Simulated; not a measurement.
Question: All-electron atom: a nucleus of charge 93.75 with 93 electrons in [Rn] 5f6 7s1. Method: Dirac Kohn-Sham, PBE, spin-unpolarised, spherical densities, point nucleus; open shells fill j = l - 1/2 first; computed with a radial shooting solver on a logarithmic mesh with Libxc functionals. Some entries of the table are withheld. Estimate them.

| orbital | occ. | eigenvalue (Ry) | <1/r> (bohr^-1) | r(max) (bohr) |
|---|---|---|---|---|
| 1s1/2 | 2 | -8915.931 | 127.4 | 0.007832 |
| 2s1/2 | 2 | -1677.008 | 32.33 | 0.04712 |
| 2p1/2 | 2 | -1617.494 | 32.19 | 0.03347 |
| 2p3/2 | 4 | -1308.185 | 23.29 | 0.04264 |
| 3s1/2 | 2 | -425.8806 | 11.73 | 0.1331 |
| 3p1/2 | 2 | -398.9409 | 11.61 | 0.1232 |
| 3p3/2 | 4 | -327.3099 | 9.255 | 0.1413 |
| 3d3/2 | 4 | -285.1954 | 9.158 | 0.1085 |
| 3d5/2 | 6 | -270.8281 | 8.694 | 0.1133 |
| 4s1/2 | 2 | (1) | 5.025 | 0.2961 |
| 4p1/2 | 2 | -97.54261 | 4.908 | 0.2920 |
| 4p3/2 | 4 | -78.69023 | 4.099 | 0.3270 |
| 4d3/2 | 4 | -59.45228 | 3.921 | 0.3144 |
| 4d5/2 | 6 | -56.00878 | 3.758 | 0.3244 |
| 4f5/2 | 6 | -30.70328 | 3.498 | 0.2748 |
| 4f7/2 | 8 | -29.79131 | 3.437 | 0.2791 |
| 5s1/2 | 2 | -24.56842 | 2.240 | 0.6124 |
| 5p1/2 | 2 | -19.78041 | 2.126 | 0.6292 |
| 5p3/2 | 4 | -15.22489 | 1.823 | 0.7014 |
| 5d3/2 | 4 | -8.25226 | 1.600 | (2) |
| 5d5/2 | 6 | -7.57727 | 1.537 | (3) |
| 6s1/2 | 2 | -3.78884 | 0.9311 | 1.306 |
| 6p1/2 | 2 | -2.42682 | 0.8177 | 1.429 |
| 6p3/2 | 4 | -1.72765 | 0.6869 | 1.637 |
| 7s1/2 | 1 | -0.53383 | (4) | 3.408 |
| 5f5/2 | 6 | -0.39845 | 0.9489 | (5) |
| 5f7/2 | 0 | -0.32942 | 0.9112 | (6) |

Answer: 
(1) 4s1/2 eigenvalue (Ry): -109.7279
(2) 5d3/2 r(max) (bohr): 0.7547
(3) 5d5/2 r(max) (bohr): 0.7783
(4) 7s1/2 <1/r> (bohr^-1): 0.3184
(5) 5f5/2 r(max) (bohr): 0.9979
(6) 5f7/2 r(max) (bohr): 1.020

The run behind this took 0.3 s of wall time on one thread (processor not recorded).
